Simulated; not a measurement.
The numbers below are computed, except where a source is named.
Pa III, 89 electrons, occupied as [Rn] 5f2 6d1.

Code: a radial shooting solver on a logarithmic mesh with Libxc functionals. Model: Dirac Kohn-Sham, XLYP, spin-unpolarised, spherical densities, finite nucleus; open shells are shared between the two j in proportion to 2j + 1; Fermi nuclear charge, rms radius 5.6995 fm.

Energy parts (hartree):
part                       energy
total                 -27288.3087
kinetic                33184.2653
electron-nucleus      -70162.0585
Hartree                10160.6532
exchange-correlation    -471.1686

Orbitals (lengths in bohr, moments of r in powers of bohr; r(max) is where P^2 peaks):
[
 {"orbital": "1s1/2", "occ.": "2", "eigenvalue (hartree)": "-4140.082", "<r^2>": "0.0002703", "r(max)": "0.008290"},
 {"orbital": "2s1/2", "occ.": "2", "eigenvalue (hartree)": "-770.4414", "<r^2>": "0.003988", "r(max)": "0.04938"},
 {"orbital": "2p1/2", "occ.": "2", "eigenvalue (hartree)": "-743.4031", "<r^2>": "0.002751", "r(max)": "0.03532"},
 {"orbital": "2p3/2", "occ.": "4", "eigenvalue (hartree)": "-610.1423", "<r^2>": "0.003917", "r(max)": "0.04412"},
 {"orbital": "3s1/2", "occ.": "2", "eigenvalue (hartree)": "-194.0673", "<r^2>": "0.02578", "r(max)": "0.1393"},
 {"orbital": "3p1/2", "occ.": "2", "eigenvalue (hartree)": "-181.6130", "<r^2>": "0.02317", "r(max)": "0.1290"},
 {"orbital": "3p3/2", "occ.": "4", "eigenvalue (hartree)": "-151.0019", "<r^2>": "0.02931", "r(max)": "0.1465"},
 {"orbital": "3d3/2", "occ.": "4", "eigenvalue (hartree)": "-130.9206", "<r^2>": "0.02203", "r(max)": "0.1128"},
 {"orbital": "3d5/2", "occ.": "6", "eigenvalue (hartree)": "-124.6719", "<r^2>": "0.02366", "r(max)": "0.1174"},
 {"orbital": "4s1/2", "occ.": "2", "eigenvalue (hartree)": "-49.40010", "<r^2>": "0.1200", "r(max)": "0.3103"},
 {"orbital": "4p1/2", "occ.": "2", "eigenvalue (hartree)": "-43.77709", "<r^2>": "0.1198", "r(max)": "0.3062"},
 {"orbital": "4p3/2", "occ.": "4", "eigenvalue (hartree)": "-35.84217", "<r^2>": "0.1477", "r(max)": "0.3403"},
 {"orbital": "4d3/2", "occ.": "4", "eigenvalue (hartree)": "-26.78795", "<r^2>": "0.1476", "r(max)": "0.3283"},
 {"orbital": "4d5/2", "occ.": "6", "eigenvalue (hartree)": "-25.32392", "<r^2>": "0.1566", "r(max)": "0.3382"},
 {"orbital": "4f5/2", "occ.": "6", "eigenvalue (hartree)": "-13.43582", "<r^2>": "0.1518", "r(max)": "0.2887"},
 {"orbital": "4f7/2", "occ.": "8", "eigenvalue (hartree)": "-13.05846", "<r^2>": "0.1563", "r(max)": "0.2930"},
 {"orbital": "5s1/2", "occ.": "2", "eigenvalue (hartree)": "-11.22814", "<r^2>": "0.5215", "r(max)": "0.6475"},
 {"orbital": "5p1/2", "occ.": "2", "eigenvalue (hartree)": "-9.06155", "<r^2>": "0.5686", "r(max)": "0.6670"},
 {"orbital": "5p3/2", "occ.": "4", "eigenvalue (hartree)": "-7.21349", "<r^2>": "0.7021", "r(max)": "0.7389"},
 {"orbital": "5d3/2", "occ.": "4", "eigenvalue (hartree)": "-4.03110", "<r^2>": "0.9031", "r(max)": "0.8026"},
 {"orbital": "5d5/2", "occ.": "6", "eigenvalue (hartree)": "-3.75865", "<r^2>": "0.9620", "r(max)": "0.8265"},
 {"orbital": "6s1/2", "occ.": "2", "eigenvalue (hartree)": "-2.13344", "<r^2>": "2.551", "r(max)": "1.386"},
 {"orbital": "6p1/2", "occ.": "2", "eigenvalue (hartree)": "-1.51259", "<r^2>": "3.210", "r(max)": "1.516"},
 {"orbital": "6p3/2", "occ.": "4", "eigenvalue (hartree)": "-1.20967", "<r^2>": "4.140", "r(max)": "1.708"},
 {"orbital": "5f5/2", "occ.": "0.857143", "eigenvalue (hartree)": "-0.55871", "<r^2>": "2.908", "r(max)": "1.103"},
 {"orbital": "5f7/2", "occ.": "1.14286", "eigenvalue (hartree)": "-0.53223", "<r^2>": "3.094", "r(max)": "1.125"},
 {"orbital": "6d3/2", "occ.": "0.4", "eigenvalue (hartree)": "-0.52716", "<r^2>": "8.872", "r(max)": "2.313"},
 {"orbital": "6d5/2", "occ.": "0.6", "eigenvalue (hartree)": "-0.50434", "<r^2>": "9.568", "r(max)": "2.407"}
]

The highest occupied level is 6d5/2 at -13.724 eV. The density falls to 0.001 e/bohr^3 at r = 4.14 bohr.

The run behind this took 0.35 s (wall time) on one thread (processor not recorded).
